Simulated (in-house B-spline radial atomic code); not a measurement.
**Binding energies in Pu IV (Pu3+)**

NIST's tabulated ground configuration is [Rn] 5f5; each binding energy is the energy of the ion with one electron taken from that subshell, relaxed, less that of the parent. Computed with a B-spline radial code for spherical atoms: Dirac-Hartree-Fock, average of configuration, Fermi nucleus of rms radius 5.8948 fm. Energies include first-order Breit, QED and recoil terms.

```json
{"subshell": "1s", "X-ray name": "K", "binding energy (eV)": "121814", "-ε (eV)": "122714.8", "relaxation (eV)": "106.6"}
{"subshell": "2s", "X-ray name": "L1", "binding energy (eV)": "23146.4", "-ε (eV)": "23321.6", "relaxation (eV)": "63.9"}
{"subshell": "2p1/2", "X-ray name": "L2", "binding energy (eV)": "22299.6", "-ε (eV)": "22481.0", "relaxation (eV)": "69.9"}
{"subshell": "2p3/2", "X-ray name": "L3", "binding energy (eV)": "18089.3", "-ε (eV)": "18215.2", "relaxation (eV)": "63.4"}
{"subshell": "3s", "X-ray name": "M1", "binding energy (eV)": "5974.1", "-ε (eV)": "6034.4", "relaxation (eV)": "36.4"}
{"subshell": "3p1/2", "X-ray name": "M2", "binding energy (eV)": "5591", "-ε (eV)": "5652.1", "relaxation (eV)": "38.1"}
{"subshell": "3p3/2", "X-ray name": "M3", "binding energy (eV)": "4607", "-ε (eV)": "4653.8", "relaxation (eV)": "34.5"}
{"subshell": "3d3/2", "X-ray name": "M4", "binding energy (eV)": "4007.3", "-ε (eV)": "4054.2", "relaxation (eV)": "38.3"}
{"subshell": "3d5/2", "X-ray name": "M5", "binding energy (eV)": "3812.5", "-ε (eV)": "3855.6", "relaxation (eV)": "37.1"}
{"subshell": "4s", "X-ray name": "N1", "binding energy (eV)": "1599.8", "-ε (eV)": "1622.8", "relaxation (eV)": "17.1"}
{"subshell": "4p1/2", "X-ray name": "N2", "binding energy (eV)": "1425.4", "-ε (eV)": "1448.1", "relaxation (eV)": "17.3"}
{"subshell": "4p3/2", "X-ray name": "N3", "binding energy (eV)": "1163.8", "-ε (eV)": "1181.8", "relaxation (eV)": "15.4"}
{"subshell": "4d3/2", "X-ray name": "N4", "binding energy (eV)": "886.3", "-ε (eV)": "903.4", "relaxation (eV)": "15.8"}
{"subshell": "4d5/2", "X-ray name": "N5", "binding energy (eV)": "838.5", "-ε (eV)": "854.4", "relaxation (eV)": "15.2"}
{"subshell": "5s", "X-ray name": "O1", "binding energy (eV)": "390.2", "-ε (eV)": "398.6", "relaxation (eV)": "7.0"}
{"subshell": "5p1/2", "X-ray name": "O2", "binding energy (eV)": "319.4", "-ε (eV)": "327.2", "relaxation (eV)": "6.6"}
{"subshell": "5p3/2", "X-ray name": "O3", "binding energy (eV)": "256.8", "-ε (eV)": "262.9", "relaxation (eV)": "5.7"}
{"subshell": "5d3/2", "X-ray name": "O4", "binding energy (eV)": "150", "-ε (eV)": "155.0", "relaxation (eV)": "4.9"}
{"subshell": "5d5/2", "X-ray name": "O5", "binding energy (eV)": "140.6", "-ε (eV)": "145.1", "relaxation (eV)": "4.6"}
{"subshell": "6s", "X-ray name": "P1", "binding energy (eV)": "83.97", "-ε (eV)": "85.54", "relaxation (eV)": "1.30"}
{"subshell": "6p1/2", "X-ray name": "P2", "binding energy (eV)": "60.9", "-ε (eV)": "62.20", "relaxation (eV)": "1.11"}
{"subshell": "6p3/2", "X-ray name": "P3", "binding energy (eV)": "49.77", "-ε (eV)": "50.57", "relaxation (eV)": "0.75"}
{"subshell": "5f", "X-ray name": "-", "binding energy (eV)": "32.5", "-ε (eV)": "34.52", "relaxation (eV)": "2.16"}
```

Relaxation = -ε minus the binding energy without Breit, QED and recoil terms.

Emission lines follow as differences of binding energies, with λ = 12398.42 eV·Å / E:

```json
{"line": "K-L3", "holes": "1s → 2p3/2", "energy (eV)": "103724.7", "wavelength (Å)": "0.11953"}
{"line": "K-L2", "holes": "1s → 2p1/2", "energy (eV)": "99514.4", "wavelength (Å)": "0.12459"}
{"line": "K-M3", "holes": "1s → 3p3/2", "energy (eV)": "117207.0", "wavelength (Å)": "0.10578"}
{"line": "L3-M5", "holes": "2p3/2 → 3d5/2", "energy (eV)": "14276.8", "wavelength (Å)": "0.86843"}
{"line": "L2-M4", "holes": "2p1/2 → 3d3/2", "energy (eV)": "18292.3", "wavelength (Å)": "0.67779"}
{"line": "L1-M3", "holes": "2s → 3p3/2", "energy (eV)": "18539.4", "wavelength (Å)": "0.66876"}
{"line": "L3-M1", "holes": "2p3/2 → 3s", "energy (eV)": "12115.2", "wavelength (Å)": "1.0234"}
{"line": "L2-N4", "holes": "2p1/2 → 4d3/2", "energy (eV)": "21413.3", "wavelength (Å)": "0.57901"}
```

Question: What screening constant σ does Moseley's law, E = (3/4)·13.6057 eV·(Z - σ)², need for K-L3?

Answer: σ = -6.82.

Moseley's non-relativistic formula needs a falling, then negative, screening constant for heavy elements, because relativity binds the 1s electron more strongly than the formula allows.

Question: What does it cost to remove both a 5f and a 6s electron?

Answer: 131.3 eV, which is 14.83 eV more than the two single binding energies together.

Question: What does it cost to remove both a 3p3/2 and a 5d3/2 electron?

Answer: 4780.5 eV, which is 23.43 eV more than the two single binding energies together.

Question: What does it cost to remove both a 4d5/2 and a 5p3/2 electron?

Answer: 1119.6 eV, which is 24.26 eV more than the two single binding energies together.

Timing: 39 timed runs behind this took 1.7 to 2.2 s of wall time each (median 1.9 s), on one thread (processor not recorded).
